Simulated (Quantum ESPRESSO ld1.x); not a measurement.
Species: Am V. Configuration: [Rn] 5f5 (the NIST ground configuration). Method: Dirac Kohn-Sham, LDA (Slater exchange, Perdew-Zunger correlation), spin-unpolarised, spherical densities, point nucleus; open shells fill j = l - 1/2 first; computed with ld1.x of Quantum ESPRESSO 7.5.

Normalised radial functions P(r) = r R(r) (large component), r in bohr:

r           6p1/2    6p3/2    5f5/2
0.001699   0.0222   0.0038   0.0000
0.002638   0.0338   0.0082   0.0000
0.004095   0.0523   0.0175   0.0000
0.006359   0.0811   0.0357   0.0000
0.009874   0.1222   0.0682   0.0002
0.01533    0.1688   0.1170   0.0008
0.02361    0.1904   0.1656   0.0036
0.03667    0.1245   0.1615   0.0148
0.05693   -0.0749   0.0246   0.0533
0.0884    -0.2597  -0.1975   0.1587
0.1373    -0.0687  -0.1676   0.3544
0.2131     0.3462   0.2380   0.5081
0.3309     0.0472   0.2032   0.2823
0.5097    -0.5350  -0.4211  -0.3855
0.7915     0.0942  -0.1745  -0.9451
1.229      0.9530   0.7609  -0.8769
1.908      0.6856   0.7988  -0.4555
2.963      0.1545   0.2541  -0.1248
4.6        0.0082   0.0208  -0.0127

6p1/2: eigenvalue -71.374 eV, 4 radial nodes at r = 0.0495, 0.147, 0.340, 0.763 bohr, <r> = 1.49 bohr, 90 % of the charge inside 2.12 bohr. 6p3/2: eigenvalue -59.074 eV, 4 radial nodes at r = 0.0598, 0.168, 0.383, 0.858 bohr, <r> = 1.69 bohr, 90 % of the charge inside 2.41 bohr. 5f5/2: eigenvalue -45.064 eV, 1 radial node at r = 0.406 bohr, <r> = 1.18 bohr, 90 % of the charge inside 1.85 bohr.

Cost: the run behind this took 0.82 s of wall time on one thread (processor not recorded).
